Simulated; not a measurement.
Geometry optimisation, DFT r2SCAN-D3(BJ), scalar-relativistic, plane waves, PAW.

Input file:

```yaml
crystal:
  lattice:
    - [11.518769, 0.0, 0.0]
    - [3.83959, 6.650365, 0.0]
    - [0.0, 0.0, 19.868765]
  atoms:
    - { symbol: H, position: [0.11111112, 0.16666666, 0.05033025] }
    - { symbol: H, position: [0.44444446, 0.16666666, 0.05033025] }
    - { symbol: H, position: [0.77777781, 0.16666666, 0.05033025] }
    - { symbol: H, position: [0.11111112, 0.66666663, 0.05033025] }
    - { symbol: H, position: [0.44444446, 0.66666663, 0.05033025] }
    - { symbol: H, position: [0.77777781, 0.66666663, 0.05033025] }
    - { symbol: Si, position: [0.11111112, 0.16666666, 0.12582564] }
    - { symbol: Si, position: [0.44444446, 0.16666666, 0.12582564] }
    - { symbol: Si, position: [0.77777781, 0.16666666, 0.12582564] }
    - { symbol: Si, position: [0.11111112, 0.66666663, 0.12582564] }
    - { symbol: Si, position: [0.44444446, 0.66666663, 0.12582564] }
    - { symbol: Si, position: [0.77777781, 0.66666663, 0.12582564] }
    - { symbol: Si, position: [-0.11111111, 0.33333332, 0.16527212] }
    - { symbol: Si, position: [0.22222223, 0.33333332, 0.16527212] }
    - { symbol: Si, position: [0.55555558, 0.33333332, 0.16527212] }
    - { symbol: Si, position: [-0.11111111, 0.83333329, 0.16527212] }
    - { symbol: Si, position: [0.22222223, 0.83333329, 0.16527212] }
    - { symbol: Si, position: [0.55555558, 0.83333329, 0.16527212] }
    - { symbol: Si, position: [-0.11111111, 0.33333332, 0.28361159] }
    - { symbol: Si, position: [0.22222223, 0.33333332, 0.28361159] }
    - { symbol: Si, position: [0.55555558, 0.33333332, 0.28361159] }
    - { symbol: Si, position: [-0.11111111, 0.83333329, 0.28361159] }
    - { symbol: Si, position: [0.22222223, 0.83333329, 0.28361159] }
    - { symbol: Si, position: [0.55555558, 0.83333329, 0.28361159] }
    - { symbol: Si, position: [0.0, 0.0, 0.32305807] }
    - { symbol: Si, position: [0.33333335, 0.0, 0.32305807] }
    - { symbol: Si, position: [0.66666669, 0.0, 0.32305807] }
    - { symbol: Si, position: [0.0, 0.49999997, 0.32305807] }
    - { symbol: Si, position: [0.33333335, 0.49999997, 0.32305807] }
    - { symbol: Si, position: [0.66666669, 0.49999997, 0.32305807] }
    - { symbol: H, position: [0.33333335, 0.0, 0.39603694] }
    - { symbol: H, position: [0.66666669, 0.0, 0.39603694] }
    - { symbol: H, position: [0.0, 0.49999997, 0.39603694] }
    - { symbol: H, position: [0.33333335, 0.49999997, 0.39603694] }
    - { symbol: H, position: [0.66666669, 0.49999997, 0.39603694] }
    - { symbol: In, position: [0.78112543, 0.6624928, 0.39402373] }
basis:
  ecutwfc: 500.0
kpoints:
  mp_grid: { grid: [1, 2, 1] }
hamiltonian:
  xc: r2scan
  dispersion: d3bj
  pseudopotentials: { kind: paw, paw: { folder: soft_1 } }
scf:
  occupations: { method: gaussian, width: 0.05 }
  lower_state_search: "off"
relax:
  f_tol: 0.03
  max_steps: 60
  adjacent_minimum: "off"
  constraints: [{ sites: [0, 1, 2, 3, 4, 5, 6, 7, 8, 9, 10, 11] }]
```

Launched with:

```bash
$ dft run input.yaml --threads 4 --pin off --max-ram 10240MiB --backend cpu --events-out ev --progress --plain --runs-dir out
```

Task: Where does it end, and by what steps?

Result: The forces met the threshold. Limits of this set-up: coarse k mesh, thin slab, slab without dipole correction, a typed lattice constant that wasn't relaxed here. After 8 steps the energy has fallen by 1.744 eV; In36 moved furthest, 0.88 Å.

```csv
step,energy less start (eV),largest force component (eV/Å),accepted
0,0.0000,2.467,yes
1,-1.0664,1.327,yes
2,-1.4961,0.671,yes
3,-1.6868,0.221,yes
4,-1.7253,0.175,yes
5,-1.7242,0.279,no
6,-1.7398,0.035,yes
7,-1.7432,0.045,yes
8,-1.7439,0.018,yes
```

```xyz
36
Lattice="11.5188 0.0000 0.0000 3.8396 6.6504 0.0000 0.0000 0.0000 19.8688" Properties=species:S:1:pos:R:3
H 1.920 1.108 1.000
H 5.759 1.108 1.000
H 9.599 1.108 1.000
H 3.840 4.434 1.000
H 7.679 4.434 1.000
H 11.519 4.434 1.000
Si 1.920 1.108 2.500
Si 5.759 1.108 2.500
Si 9.599 1.108 2.500
Si 3.840 4.434 2.500
Si 7.679 4.434 2.500
Si 11.519 4.434 2.500
Si -0.003 2.219 3.271
Si 3.842 2.216 3.231
Si 7.679 2.219 3.229
Si 1.917 5.544 3.274
Si 5.754 5.546 3.289
Si 9.600 5.538 3.234
Si 0.010 2.076 5.626
Si 3.881 2.188 5.563
Si 7.649 2.231 5.561
Si 2.015 5.591 5.632
Si 5.658 5.600 5.648
Si 9.581 5.533 5.575
Si -0.013 -0.007 6.744
Si 3.810 -0.019 6.340
Si 7.686 0.002 6.272
Si 1.938 3.304 6.228
Si 5.752 3.361 6.342
Si 9.609 3.290 6.264
H 3.877 0.017 7.835
H 7.639 0.067 7.785
H 2.092 3.216 7.743
H 5.756 3.275 7.836
H 9.507 3.283 7.778
In 11.704 4.268 8.685
```

Whether the end is a true minimum wasn't checked by a vibrational analysis.

Time of the run: 4.9 min on 4 threads of Arm Neoverse V2, with other jobs on the host, peak memory 4.8 GiB.
